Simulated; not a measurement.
Charge is removed step by step from the 6s level of the einsteinium ion Es+, starting from [Rn] 5f11 7s1. Calculated with a radial shooting solver on a logarithmic mesh with Libxc functionals: scalar-relativistic Kohn-Sham, PBE, spin-unpolarised, spherical densities, point nucleus.

removed (e)  E - E(0) (eV)  eigenvalue (eV)  E minus straight line (eV)
0                    0.000          -64.938                       0.000
0.1                  6.547          -66.190                      -0.585
0.2                 13.221          -67.458                      -1.043
0.3                 20.022          -68.742                      -1.374
0.4                 26.952          -70.041                      -1.576
0.5                 34.012          -71.353                      -1.647
0.6                 41.205          -72.679                      -1.586
0.7                 48.530          -74.017                      -1.392
0.8                 55.990          -75.367                      -1.064
0.9                 63.586          -76.728                      -0.600
1                   71.318          -78.100                       0.000

Removing the whole electron costs 71.318 eV by Delta-SCF, against 64.938 eV from minus the eigenvalue at the starting occupation. Slater's transition state (half an electron removed) gives 71.353 eV. Integrating minus the eigenvalue over the occupation (Janak's theorem) gives 71.408 eV. In this scalar-relativistic scheme the density is built from large components alone, so the theorem holds only approximately. The mean slope of the eigenvalue, de/dn, is 13.2 eV per electron.

Time and hardware: 11 timed runs behind this needed 0.3 to 0.35 s of wall time each (median 0.33 s), on one thread (processor not recorded).
